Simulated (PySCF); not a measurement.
C9H9N3, SMILES c1c(n(C)cc1)-c1ncccn1. Atoms are numbered in the order given.

```xyz
21

C     -2.0991    -1.5138     0.0000
N     -0.6640    -1.7455     0.0000
C     -0.1049    -2.9928     0.0000
C      1.2794    -2.8760     0.0000
C      1.5708    -1.4960     0.0000
C      0.3573    -0.8026     0.0000
C      0.1815     0.6408     0.0000
N     -1.0624     1.1582     0.0000
C     -1.1744     2.4850     0.0000
C     -0.0666     3.3311     0.0000
C      1.1819     2.6968     0.0000
N      1.3142     1.3781     0.0000
H     -2.6006    -2.4912     0.0000
H     -2.4071    -0.9412    -0.8843
H     -2.4071    -0.9412     0.8843
H     -0.7375    -3.8782     0.0000
H      1.9889    -3.7005     0.0000
H      2.5434    -1.0120     0.0000
H     -2.1932     2.8915     0.0000
H     -0.1653     4.4174     0.0000
H      2.1084     3.2846     0.0000
```
Charge 0, spin multiplicity 1.

Coordinates come from a B3LYP-D3(BJ)/def2-SVP optimisation. The structure was generated by enumeration, and PubChem lists no compound with its InChIKey, so it may never have been made. The values are those of a single conformer.

These are PBE/def2-SVP in PySCF values and carry that method's errors.

Atomic charges (e):

| atom | IAO | meta-Löwdin |
|---|---|---|
| C1 | -0.30 | -0.20 |
| N2 | -0.02 | 0.00 |
| C3 | -0.10 | -0.07 |
| C4 | -0.21 | -0.17 |
| C5 | -0.18 | -0.14 |
| C6 | 0.01 | 0.01 |
| C7 | 0.22 | 0.19 |
| N8 | -0.31 | -0.28 |
| C9 | 0.01 | 0.03 |
| C10 | -0.22 | -0.17 |
| C11 | 0.01 | 0.03 |
| N12 | -0.28 | -0.26 |
| H13 | 0.14 | 0.11 |
| H14 | 0.16 | 0.12 |
| H15 | 0.16 | 0.12 |
| H16 | 0.15 | 0.11 |
| H17 | 0.15 | 0.11 |
| H18 | 0.16 | 0.12 |
| H19 | 0.14 | 0.11 |
| H20 | 0.15 | 0.11 |
| H21 | 0.15 | 0.11 |

Computed Mayer and Wiberg (Löwdin basis) orders of the bonds:
```json
[
 {"bond": "C1–N2", "Mayer": "0.98", "Wiberg": "1.05"},
 {"bond": "N2–C3", "Mayer": "1.24", "Wiberg": "1.33"},
 {"bond": "C3–C4", "Mayer": "1.39", "Wiberg": "1.50"},
 {"bond": "C4–C5", "Mayer": "1.33", "Wiberg": "1.42"},
 {"bond": "N2–C6", "Mayer": "1.18", "Wiberg": "1.22"},
 {"bond": "C5–C6", "Mayer": "1.42", "Wiberg": "1.42"},
 {"bond": "C6–C7", "Mayer": "1.05", "Wiberg": "1.16"},
 {"bond": "C7–N8", "Mayer": "1.49", "Wiberg": "1.51"},
 {"bond": "N8–C9", "Mayer": "1.52", "Wiberg": "1.61"},
 {"bond": "C9–C10", "Mayer": "1.38", "Wiberg": "1.46"},
 {"bond": "C10–C11", "Mayer": "1.34", "Wiberg": "1.43"},
 {"bond": "C7–N12", "Mayer": "1.56", "Wiberg": "1.49"},
 {"bond": "C11–N12", "Mayer": "1.57", "Wiberg": "1.65"},
 {"bond": "C1–H13", "Mayer": "0.96", "Wiberg": "0.95"},
 {"bond": "C1–H14", "Mayer": "0.96", "Wiberg": "0.95"},
 {"bond": "C1–H15", "Mayer": "0.96", "Wiberg": "0.95"},
 {"bond": "C3–H16", "Mayer": "0.98", "Wiberg": "0.95"},
 {"bond": "C4–H17", "Mayer": "1.00", "Wiberg": "0.94"},
 {"bond": "C5–H18", "Mayer": "0.99", "Wiberg": "0.94"},
 {"bond": "C9–H19", "Mayer": "0.97", "Wiberg": "0.93"},
 {"bond": "C10–H20", "Mayer": "0.96", "Wiberg": "0.93"},
 {"bond": "C11–H21", "Mayer": "0.97", "Wiberg": "0.93"}
]
```
